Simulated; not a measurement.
Born–Oppenheimer molecular dynamics of C3H10BClSi (16 atoms, charge 0, multiplicity 1). It starts from a relaxed structure.

Theory: RKS BHLYP-D4/STO-3G.

- ensemble: NVT, Langevin thermostat
- time step: 0.5 fs
- steps asked: 150
- set temperature: 300 K
- friction: 0.02 /fs
- seed: 107880

Frames 0.5 fs apart, positions in Å, forces in eV/Å.

Velocities at 45 fs (Å/ps):

```
C 3.37 -1.32 -5.80
B -1.73 3.01 1.33
Cl -0.55 -2.19 -1.39
Si -4.18 -0.44 -0.82
C 1.21 -1.17 1.64
C 8.30 8.36 0.72
H -12.40 -30.62 -9.91
H -13.73 -16.71 -19.20
H 19.81 24.48 -8.18
H -40.04 4.77 -22.14
H -2.11 4.23 -36.72
H -19.15 -20.73 4.89
H -26.69 19.18 13.85
H -3.59 -33.69 -5.03
H 3.60 -0.12 -16.27
H -28.59 -0.44 7.43
```

```xyz
16
Properties=species:S:1:pos:R:3:forces:R:3 time_fs=45 energy_less_start_eV=0.249 T=358
C 0.333 2.014 1.146 0.42 -0.94 -0.87
B -0.029 0.497 1.377 0.49 -0.51 -0.35
Cl -0.249 0.012 3.079 -0.11 0.03 0.46
Si -0.261 -0.958 0.053 0.37 0.41 -0.13
C 1.343 -1.372 -0.845 -1.13 -0.62 0.46
C -1.548 -0.306 -1.115 -0.84 -0.19 0.16
H -0.620 2.486 0.859 0.44 0.40 0.33
H 1.072 2.188 0.320 -0.88 -0.23 0.92
H 0.730 2.373 2.094 -0.18 0.82 -0.22
H -0.739 -2.142 0.668 -0.18 -0.36 0.27
H 1.057 -1.972 -1.719 0.52 0.31 0.17
H 1.810 -0.448 -1.153 0.52 -0.03 -0.26
H 2.004 -1.977 -0.205 -0.17 0.53 -0.45
H -2.478 -0.078 -0.572 0.44 -0.06 -0.21
H -1.194 0.613 -1.543 0.08 0.58 -0.34
H -1.827 -0.963 -1.936 0.21 -0.17 0.07
16
Properties=species:S:1:pos:R:3:forces:R:3 time_fs=45.5 energy_less_start_eV=0.272 T=339
C 0.335 2.013 1.143 0.43 -0.92 -0.64
B -0.030 0.498 1.378 0.53 -0.57 -0.34
Cl -0.249 0.011 3.078 -0.12 0.04 0.48
Si -0.263 -0.958 0.053 0.41 0.44 -0.16
C 1.343 -1.372 -0.844 -1.90 -1.05 -0.07
C -1.545 -0.302 -1.115 -1.06 -0.49 -0.11
H -0.625 2.471 0.855 0.46 0.48 0.34
H 1.064 2.178 0.310 -0.82 -0.18 0.88
H 0.740 2.387 2.090 -0.32 0.69 -0.46
H -0.758 -2.139 0.658 -0.14 -0.36 0.29
H 1.054 -1.969 -1.737 0.68 0.51 0.70
H 1.802 -0.459 -1.150 0.81 0.51 -0.37
H 1.990 -1.967 -0.199 0.15 0.21 -0.28
H -2.479 -0.095 -0.575 0.46 0.15 -0.12
H -1.193 0.613 -1.552 0.01 0.61 -0.30
H -1.841 -0.964 -1.932 0.41 -0.06 0.16
16
Properties=species:S:1:pos:R:3:forces:R:3 time_fs=46 energy_less_start_eV=0.316 T=331
C 0.336 2.012 1.140 0.41 -0.92 -0.38
B -0.031 0.499 1.379 0.57 -0.63 -0.31
Cl -0.249 0.009 3.078 -0.12 0.04 0.50
Si -0.265 -0.958 0.052 0.45 0.48 -0.18
C 1.343 -1.373 -0.843 -2.62 -1.33 -0.56
C -1.541 -0.298 -1.114 -1.22 -0.72 -0.43
H -0.629 2.458 0.851 0.43 0.56 0.33
H 1.055 2.167 0.301 -0.70 -0.11 0.78
H 0.748 2.402 2.084 -0.43 0.55 -0.67
H -0.775 -2.136 0.652 -0.11 -0.36 0.30
H 1.052 -1.964 -1.753 0.79 0.62 1.12
H 1.796 -0.470 -1.148 1.06 1.01 -0.47
H 1.976 -1.958 -0.195 0.51 -0.14 -0.05
H -2.479 -0.111 -0.577 0.42 0.35 -0.01
H -1.193 0.615 -1.563 -0.06 0.56 -0.21
H -1.855 -0.966 -1.927 0.61 0.04 0.25
16
Properties=species:S:1:pos:R:3:forces:R:3 time_fs=46.5 energy_less_start_eV=0.369 T=314
C 0.337 2.011 1.137 0.31 -0.95 -0.10
B -0.031 0.500 1.380 0.61 -0.66 -0.27
Cl -0.249 0.008 3.078 -0.12 0.05 0.51
Si -0.267 -0.959 0.052 0.49 0.54 -0.21
C 1.342 -1.375 -0.843 -3.20 -1.42 -1.00
C -1.538 -0.294 -1.113 -1.35 -0.89 -0.76
H -0.632 2.445 0.847 0.40 0.63 0.31
H 1.044 2.153 0.295 -0.50 -0.02 0.58
H 0.755 2.418 2.075 -0.51 0.42 -0.80
H -0.793 -2.132 0.647 -0.08 -0.38 0.30
H 1.051 -1.957 -1.767 0.85 0.65 1.42
H 1.792 -0.478 -1.147 1.23 1.37 -0.52
H 1.961 -1.950 -0.192 0.85 -0.48 0.19
H -2.478 -0.126 -0.580 0.36 0.55 0.11
H -1.195 0.618 -1.574 -0.14 0.47 -0.10
H -1.869 -0.967 -1.922 0.81 0.13 0.33
16
Properties=species:S:1:pos:R:3:forces:R:3 time_fs=47 energy_less_start_eV=0.417 T=301
C 0.338 2.010 1.133 0.13 -0.97 0.19
B -0.032 0.500 1.381 0.64 -0.67 -0.22
Cl -0.249 0.007 3.077 -0.13 0.05 0.53
Si -0.270 -0.959 0.051 0.50 0.58 -0.23
C 1.340 -1.376 -0.842 -3.52 -1.33 -1.34
C -1.535 -0.290 -1.113 -1.42 -1.02 -1.08
H -0.634 2.434 0.842 0.37 0.68 0.30
H 1.031 2.139 0.291 -0.25 0.06 0.30
H 0.762 2.436 2.063 -0.58 0.29 -0.87
H -0.811 -2.127 0.643 -0.04 -0.38 0.30
H 1.053 -1.950 -1.778 0.87 0.63 1.61
H 1.791 -0.483 -1.147 1.30 1.53 -0.50
H 1.950 -1.943 -0.189 1.10 -0.74 0.37
H -2.475 -0.139 -0.582 0.26 0.73 0.24
H -1.197 0.622 -1.585 -0.21 0.35 0.01
H -1.881 -0.968 -1.917 0.98 0.21 0.38
16
Properties=species:S:1:pos:R:3:forces:R:3 time_fs=47.5 energy_less_start_eV=0.443 T=289
C 0.338 2.009 1.129 -0.08 -0.99 0.47
B -0.032 0.500 1.381 0.67 -0.66 -0.18
Cl -0.249 0.006 3.077 -0.13 0.05 0.54
Si -0.272 -0.959 0.050 0.49 0.60 -0.23
C 1.338 -1.377 -0.842 -3.52 -1.05 -1.47
C -1.533 -0.286 -1.113 -1.36 -1.06 -1.42
H -0.635 2.426 0.838 0.32 0.71 0.28
H 1.018 2.127 0.286 0.02 0.13 0.00
H 0.768 2.455 2.049 -0.62 0.17 -0.89
H -0.829 -2.123 0.639 0.01 -0.36 0.29
H 1.056 -1.940 -1.785 0.84 0.51 1.65
H 1.793 -0.485 -1.147 1.24 1.48 -0.42
H 1.943 -1.939 -0.184 1.20 -0.88 0.43
H -2.471 -0.151 -0.583 0.09 0.90 0.40
H -1.200 0.628 -1.596 -0.30 0.18 0.15
H -1.893 -0.969 -1.912 1.13 0.27 0.41
16
Properties=species:S:1:pos:R:3:forces:R:3 time_fs=48 energy_less_start_eV=0.442 T=257
C 0.339 2.008 1.125 -0.22 -1.03 0.68
B -0.032 0.499 1.382 0.70 -0.62 -0.14
Cl -0.249 0.004 3.077 -0.13 0.05 0.55
Si -0.274 -0.958 0.049 0.44 0.57 -0.20
C 1.334 -1.379 -0.842 -3.17 -0.64 -1.37
C -1.531 -0.282 -1.113 -1.28 -1.00 -1.70
H -0.635 2.421 0.837 0.22 0.75 0.23
H 1.006 2.117 0.281 0.23 0.18 -0.27
H 0.774 2.473 2.033 -0.62 0.07 -0.84
H -0.848 -2.119 0.635 0.07 -0.30 0.25
H 1.059 -1.929 -1.787 0.77 0.31 1.52
H 1.797 -0.483 -1.148 1.06 1.22 -0.27
H 1.941 -1.937 -0.179 1.13 -0.87 0.32
H -2.466 -0.159 -0.584 -0.08 1.03 0.54
H -1.204 0.635 -1.608 -0.37 -0.02 0.30
H -1.902 -0.969 -1.906 1.23 0.28 0.39
16
Properties=species:S:1:pos:R:3:forces:R:3 time_fs=48.5 energy_less_start_eV=0.424 T=277
C 0.339 2.007 1.122 -0.35 -1.09 0.76
B -0.033 0.498 1.382 0.72 -0.56 -0.08
Cl -0.249 0.003 3.077 -0.13 0.05 0.56
Si -0.275 -0.958 0.048 0.40 0.54 -0.14
C 1.330 -1.381 -0.842 -2.53 -0.12 -1.10
C -1.529 -0.279 -1.113 -1.25 -0.87 -1.88
H -0.633 2.419 0.837 0.12 0.77 0.17
H 0.996 2.106 0.276 0.40 0.22 -0.49
H 0.778 2.491 2.014 -0.58 0.01 -0.70
H -0.866 -2.116 0.632 0.14 -0.23 0.21
H 1.063 -1.917 -1.787 0.67 0.07 1.29
H 1.804 -0.478 -1.150 0.78 0.79 -0.07
H 1.944 -1.937 -0.173 0.92 -0.74 0.09
H -2.461 -0.165 -0.583 -0.18 1.13 0.63
H -1.210 0.642 -1.618 -0.41 -0.20 0.44
H -1.908 -0.967 -1.900 1.28 0.25 0.32
16
Properties=species:S:1:pos:R:3:forces:R:3 time_fs=49 energy_less_start_eV=0.406 T=290
C 0.339 2.006 1.119 -0.53 -1.12 0.73
B -0.033 0.497 1.383 0.73 -0.49 -0.03
Cl -0.249 0.002 3.077 -0.12 0.05 0.57
Si -0.277 -0.957 0.046 0.37 0.51 -0.08
C 1.326 -1.383 -0.842 -1.69 0.50 -0.64
C -1.527 -0.276 -1.114 -1.28 -0.69 -1.95
H -0.632 2.420 0.837 0.08 0.74 0.12
H 0.987 2.096 0.271 0.53 0.25 -0.68
H 0.780 2.510 1.993 -0.49 -0.03 -0.49
H -0.882 -2.112 0.629 0.19 -0.18 0.18
H 1.068 -1.903 -1.783 0.53 -0.25 0.90
H 1.814 -0.471 -1.152 0.42 0.25 0.16
H 1.950 -1.938 -0.166 0.61 -0.54 -0.22
H -2.458 -0.169 -0.582 -0.21 1.19 0.67
H -1.216 0.648 -1.627 -0.44 -0.36 0.56
H -1.912 -0.965 -1.893 1.30 0.18 0.20
16
Properties=species:S:1:pos:R:3:forces:R:3 time_fs=49.5 energy_less_start_eV=0.402 T=279
C 0.339 2.005 1.116 -0.74 -1.15 0.60
B -0.033 0.495 1.383 0.74 -0.42 0.02
Cl -0.248 0.001 3.078 -0.12 0.04 0.57
Si -0.279 -0.957 0.045 0.33 0.49 -0.02
C 1.321 -1.385 -0.842 -0.82 1.08 -0.02
C -1.525 -0.273 -1.115 -1.36 -0.47 -1.85
H -0.631 2.423 0.838 0.07 0.68 0.07
H 0.979 2.086 0.266 0.62 0.27 -0.83
H 0.781 2.528 1.971 -0.36 -0.04 -0.23
H -0.897 -2.109 0.625 0.25 -0.13 0.15
H 1.074 -1.890 -1.776 0.37 -0.61 0.40
H 1.823 -0.463 -1.153 0.09 -0.22 0.36
H 1.958 -1.941 -0.160 0.26 -0.32 -0.54
H -2.457 -0.173 -0.578 -0.14 1.22 0.63
H -1.224 0.654 -1.635 -0.44 -0.48 0.65
H -1.913 -0.963 -1.885 1.26 0.05 0.02
16
Properties=species:S:1:pos:R:3:forces:R:3 time_fs=50 energy_less_start_eV=0.411 T=265
C 0.339 2.003 1.113 -0.93 -1.18 0.39
B -0.032 0.493 1.384 0.74 -0.34 0.08
Cl -0.248 0.000 3.078 -0.12 0.04 0.58
Si -0.280 -0.956 0.043 0.28 0.44 0.05
C 1.317 -1.386 -0.842 -0.04 1.57 0.57
C -1.523 -0.271 -1.116 -1.40 -0.19 -1.66
H -0.630 2.426 0.840 0.07 0.60 0.01
H 0.973 2.075 0.259 0.64 0.29 -0.90
H 0.779 2.545 1.948 -0.20 -0.02 0.06
H -0.912 -2.107 0.622 0.31 -0.06 0.12
H 1.080 -1.878 -1.771 0.21 -0.93 -0.10
H 1.831 -0.457 -1.154 -0.18 -0.59 0.51
H 1.966 -1.944 -0.157 -0.04 -0.13 -0.80
H -2.455 -0.173 -0.574 -0.07 1.21 0.57
H -1.233 0.661 -1.641 -0.41 -0.57 0.72
H -1.908 -0.960 -1.878 1.16 -0.12 -0.20
16
Properties=species:S:1:pos:R:3:forces:R:3 time_fs=50.5 energy_less_start_eV=0.424 T=263
C 0.339 2.002 1.110 -1.00 -1.20 0.08
B -0.032 0.491 1.385 0.74 -0.26 0.13
Cl -0.248 -0.001 3.079 -0.12 0.03 0.58
Si -0.282 -0.956 0.042 0.21 0.41 0.11
C 1.312 -1.387 -0.842 0.64 1.98 1.00
C -1.522 -0.268 -1.118 -1.39 0.06 -1.40
H -0.629 2.431 0.842 0.05 0.52 -0.06
H 0.970 2.066 0.250 0.56 0.30 -0.84
H 0.776 2.562 1.926 -0.03 0.00 0.33
H -0.926 -2.104 0.620 0.37 0.01 0.07
H 1.087 -1.868 -1.767 0.07 -1.19 -0.51
H 1.838 -0.452 -1.155 -0.44 -0.91 0.66
H 1.974 -1.946 -0.156 -0.29 0.01 -0.98
H -2.452 -0.170 -0.571 -0.03 1.15 0.51
H -1.245 0.667 -1.645 -0.34 -0.62 0.73
H -1.900 -0.958 -1.872 1.01 -0.28 -0.41
```

Of the whole run (75 fs, mean temperature of the second half 269 K): The mean temperature of the second half is 10 % below the set value. A run of 0.075 ps of so small a system gives no equilibrium averages. Limits of this set-up: minimal basis.

The run took 5.2 min on 1 thread of Intel(R) Xeon(R) 6975P-C (Granite Rapids), on a shared host, peak memory 0.13 GiB.
